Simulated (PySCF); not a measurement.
## Radial density of Lr⁺ (lawrencium, charge +1)

M06-L, [Rn] 5f14 6d1 7s1, 7s spin antiparallel (an excited configuration). Calculation: PySCF 2.14, in cc-pVDZ-X2C (9s8p6d4f1g, 100 functions); the spin-free X2C one-electron Hamiltonian (Gaussian nucleus).

```csv
r (bohr),4πr²ρ (e/bohr),4πr²(ρα − ρβ)
0.0111,139.7,-0.0002
0.0187,146.8,-0.0020
0.0315,207.7,-0.0037
0.0530,173.0,0.0100
0.0891,198.1,-0.0021
0.150,147.2,-0.0104
0.252,155.4,0.0059
0.424,61.32,-0.0264
0.713,49.48,-0.0331
1.20,18.77,0.0918
2.02,4.085,0.2069
3.40,0.6923,-0.1382
5.71,0.06696,-0.0008
9.61,0.0002591,-0.0001
```

Densities and radii are taken from the X2C orbitals without a picture-change correction, which distorts them close to the nucleus.

Spin-orbit coupling, absent here, splits the open shell strongly. With the s spin flipped the determinant is a mixture of two multiplicities, not a spectroscopic state.
